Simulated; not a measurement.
Po54+, 30 electrons, occupied as [Ar] 3d10 4s2 (the NIST ground configuration). Calculated with a radial shooting solver on a logarithmic mesh with Libxc functionals: scalar-relativistic Kohn-Sham, RPBE, spin-polarised, spherical densities, point nucleus.

Unscreened Slater integrals over Kohn-Sham orbitals (hartree). They are taken over the spin-up orbitals.

integral     value
F0(4s,4s)   2.7430
F0(4s,3d)   3.4282
G2(4s,3d)  0.33615
F0(4s,3p)   3.3661
G1(4s,3p)  0.35057
F0(4s,3s)   3.3699
G0(4s,3s)  0.26821
F0(3d,3d)   6.0154
F2(3d,3d)   3.0875
F4(3d,3d)   1.9918
F0(3d,3p)   5.6178
F2(3d,3p)   2.7023
G1(3d,3p)   2.9305
G3(3d,3p)   1.9462
F0(3d,3s)   5.6421
G2(3d,3s)   2.3356
F0(3p,3p)   5.3886
F2(3p,3p)   2.6939
F0(3p,3s)   5.4001
G1(3p,3s)   3.5302
F0(3s,3s)   5.4228

Run time: the run behind this took 0.23 s of wall time on one thread (processor not recorded).
